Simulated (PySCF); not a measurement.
# Computed spin Hamiltonian

Compound: C4H3N2Si (doublet state).
Numbering: `[N:1]#[C:2][C:3]1[CH2:4][Si@H:5]1[C:6]#[N:7]` (hydrogens: H8, H9 on C4; H10 on Si5)

Computed with UKS B3LYP, pcH-1 on C H N Si, non-relativistic, mean-field spin-orbit, GIAO (PySCF 2.14.0). Isolated species at its GFN2-xTB geometry, gas phase. The geometry wasn't refined by DFT: couplings that depend on bond lengths, twists or pyramidal angles can differ widely from those at the functional's own minimum. The SCF solution wasn't tested for stability.

```
g1, g2, g3                      : 2.00270, 2.00322, 2.00548
g_iso                           : 2.00380
Form of g                       : rhombic: the two nearest values differ by 19 % of g3 − g1
⟨S²⟩                            : 0.7633 (exact 0.7500)
α and β electrons               : 28, 27
HOMO–LUMO gap, α and β orbitals : 4.95, 4.06 eV
```

Hyperfine couplings atom by atom, in MHz; T1 to T3 are the principal values of the dipolar part:

```json
{"atom": "N1", "isotope": "14N", "a_iso": "8.0", "of which spin–orbit": "0.0", "T1": "-16.6", "T2": "-12.9", "T3": "29.5", "Mulliken spin population": "0.35"}
{"atom": "C2", "isotope": "13C", "a_iso": "-46.6", "of which spin–orbit": "0.0", "T1": "-18.8", "T2": "-1.2", "T3": "20.0", "Mulliken spin population": "-0.18"}
{"atom": "C3", "isotope": "13C", "a_iso": "165.5", "of which spin–orbit": "0.0", "T1": "-56.5", "T2": "-54.3", "T3": "110.8", "Mulliken spin population": "0.70"}
{"atom": "C4", "isotope": "13C", "a_iso": "-23.9", "of which spin–orbit": "0.0", "T1": "-6.7", "T2": "-3.1", "T3": "9.8", "Mulliken spin population": "-0.01"}
{"atom": "Si5", "isotope": "29Si", "a_iso": "17.4", "of which spin–orbit": "0.1", "T1": "-23.0", "T2": "10.3", "T3": "12.7", "Mulliken spin population": "0.07"}
{"atom": "C6", "isotope": "13C", "a_iso": "10.3", "of which spin–orbit": "0.0", "T1": "-1.4", "T2": "-0.5", "T3": "2.0", "Mulliken spin population": "0.00"}
{"atom": "N7", "isotope": "14N", "a_iso": "0.2", "of which spin–orbit": "0.0", "T1": "-0.9", "T2": "-0.3", "T3": "1.2", "Mulliken spin population": "0.01"}
{"atom": "H8", "isotope": "1H", "a_iso": "123.2", "of which spin–orbit": "0.0", "T1": "-6.3", "T2": "-3.7", "T3": "10.0", "Mulliken spin population": "0.05"}
{"atom": "H9", "isotope": "1H", "a_iso": "38.3", "of which spin–orbit": "0.0", "T1": "-5.0", "T2": "-1.2", "T3": "6.2", "Mulliken spin population": "0.02"}
{"atom": "H10", "isotope": "1H", "a_iso": "-2.5", "of which spin–orbit": "0.0", "T1": "-3.4", "T2": "-0.7", "T3": "4.1", "Mulliken spin population": "0.00"}
```

The Mulliken spin populations are largest on C3 (+0.70), N1 (+0.35), C2 (-0.18) and Si5 (+0.07). The positive populations add up to 1.20 and the negative ones to -0.20, together 2S = 1. The angles at C3 add up to 332.4°, so it is pyramidal.

Under fast tumbling the dipolar parts average out, and these isotropic splittings remain: 1 × 1H (H8, I = 1/2, 2 lines) with 4.39 mT, 1 × 1H (H9, I = 1/2, 2 lines) with 1.37 mT, 1 × 14N (N1, I = 1, 3 lines) with 0.29 mT and 1 × 1H (H10, I = 1/2, 2 lines) with 0.09 mT.

The 13C coupling of C3 (165.5 MHz) shows only in satellite lines or after enrichment, since that isotope makes up about 1.07 % of natural carbon.

The 29Si coupling of Si5 (17.4 MHz) shows only in satellite lines or after enrichment, since that isotope makes up about 4.7 % of natural silicon.

Examples of negative spin density at the nucleus (bohr⁻³): C2 (-0.0415), C4 (-0.0213) and Si5 (-0.0195).

The PySCF run behind this (10 atoms in its input) took 47 s (wall time) on one thread of Arm Neoverse V1, with a peak memory of 0.73 GiB. The host was shared with other jobs, which can slow a run.
